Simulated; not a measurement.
# One elementary step

Start structure (BNH$_{4}$F$_{2}$, singlet), relaxed at PBE0-D4/def2-TZVP:

| atom | x (Å) | y (Å) | z (Å) |
| --- | --- | --- | --- |
| B1 | -0.1681 | -0.3398 | -0.7599 |
| H2 | 0.6800 | 0.0420 | -1.5406 |
| F3 | -0.1349 | -1.6896 | -0.4796 |
| F4 | -1.4399 | 0.1334 | -1.0059 |
| H5 | 0.1947 | 1.3708 | 0.6474 |
| N6 | 0.2128 | 0.3583 | 0.7132 |
| H7 | -0.4765 | 0.0628 | 1.4002 |
| H8 | 1.1320 | 0.0623 | 1.0252 |

The step: BHF₂ ([F][BH][F]) + NH₃ → BNH₂F₂ ([NH2][B]([F])[F]) + H₂; bonds formed: H2–H5; dative contacts that become bonds: B1–N6; bonds broken: B1–H2, H5–N6. Basis: def2-TZVPP and def2-QZVPP; cores frozen in the correlated methods. Extrapolation: Hartree–Fock as exp(−7.88 √X), correlation as X^−2.97. Energies below are by CCSD(T) at an estimated basis limit (MP2 extrapolated from triple and quadruple zeta, plus CCSD(T) − MP2 in triple zeta).

(1) What are the electronic barrier and the energy of the step, from the start structure to the end structure? (An estimate is asked for; the value comes from the calculation.)

The T1 diagnostic stays at or below 0.012. The end structure is not quite a true minimum (one mode of 28i cm⁻¹).

Answers

(1) Computed: Barrier 43.52 kcal/mol; step energy -3.57 kcal/mol (downhill); reverse barrier, their difference, 47.09 kcal/mol. Barrier and step energy count from the start structure, the reverse barrier from the end structure.

The saddle point: One imaginary mode of 1475i cm⁻¹.
```csv
pair,start (Å),saddle (Å),end (Å)
B1–N6,1.67,1.55,1.39
H2–H5,2.61,1.03,0.75
B1–H2,1.21,1.43,3.10
H5–N6,1.01,1.34,3.36
```

Zero-point energy (harmonic, PBE0-D4): ZPE is 36.82 kcal/mol at the start and 32.53 kcal/mol at the saddle, so the barrier goes from 43.52 to 39.23 kcal/mol.

First-order rate constant out of the start structure at 898 K by transition-state theory, with harmonic vibrational free energies alone and no tunnelling: ΔA‡ = 41.10 kcal/mol, so k = (kB T/h) exp(−ΔA‡/kB T) ≈ 10^3 s⁻¹ (an order of magnitude at best: rotation, the number of equivalent paths and anharmonicity are left out).

The step is the kind of exchange with an N–H group that builds nitride films in atomic layer and chemical vapour deposition.

Labels in which every atom is bracketed show which atoms are joined, not bond orders.

For scale, one of the runs: CCSD(T)/def2-TZVPP, 180 basis functions, launched by `dft run in.yaml --threads 2 --pin off --events-out ev --progress --plain --max-ram 4352MiB`. Time: 51 s of wall clock on 2 CPU threads of an Arm Neoverse V2; the host was shared. Peak host memory: 1.9 GiB.
